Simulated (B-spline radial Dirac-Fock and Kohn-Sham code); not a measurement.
Kohn-Sham estimates against Dirac-Fock for the levels of Db

System: the free dubnium atom, configuration [Rn] 5f14 6d5 (an excited configuration).

The density-functional columns are spherical, spin-unpolarised Dirac-Kohn-Sham results without Breit or QED terms: −ε is minus the orbital energy of the initial state and ΔSCF the difference of two total energies. The reference in the last column comes from Dirac-Fock (average of configuration) total-energy differences with a finite nucleus, the Breit interaction including its frequency dependence, and self-energy and vacuum-polarisation corrections. All numbers are from a B-spline atomic structure program, in eV; a selection of levels is shown. The Kohn-Sham columns are given as differences from the reference. For the 1s level of heavy atoms much of the gap between ΔSCF and the reference is the Breit and QED part, -1185.9 eV here; for other levels the error of the functional can be larger.

```
     level  LDA −ε − DF  LDA ΔSCF − DF  Dirac-Fock
    K (1s)       +232.2        +1204.5    160727.6
   L1 (2s)       -174.5          +13.8     31887.8
L2 (2p1/2)        -67.1         +188.0     30869.3
L3 (2p3/2)       -154.9          +20.7     23393.6
   M1 (3s)       -128.8          -74.9      8459.0
M2 (3p1/2)        -95.8          -35.9      7990.2
M3 (3p3/2)       -103.6          -56.5      6196.7
M4 (3d3/2)        -77.0          -18.6      5483.3
M5 (3d5/2)        -81.9          -27.4      5156.4
   N1 (4s)        -77.3          -56.0      2358.5
N2 (4p1/2)        -63.9          -42.2      2137.3
N3 (4p3/2)        -62.4          -44.2      1636.1
N4 (4d3/2)        -46.1          -27.3      1292.8
N5 (4d5/2)        -45.8          -27.8      1206.6
N6 (4f5/2)        -23.7           -4.0       753.6
N7 (4f7/2)        -24.3           -5.0       729.6
   O1 (5s)        -30.6          -21.0       576.2
O2 (5p1/2)        -24.3          -15.0       480.8
O3 (5p3/2)        -27.2          -19.0       347.8
O4 (5d3/2)        -17.2           -9.5       207.5
O5 (5d5/2)        -17.2           -9.8       187.7
O6 (5f5/2)         -3.4           +2.8       26.83
O7 (5f7/2)         -3.5           +2.6       23.56
   P1 (6s)         -8.6           -3.3       90.36
P2 (6p1/2)         -5.0            0.0       58.44
P3 (6p3/2)         -4.3           +0.1       35.16
 P4,5 (6d)         -1.2           +2.0        3.71
```

Values without a named source are computed, but for edge energies of neutral atoms, which are taken from tables.
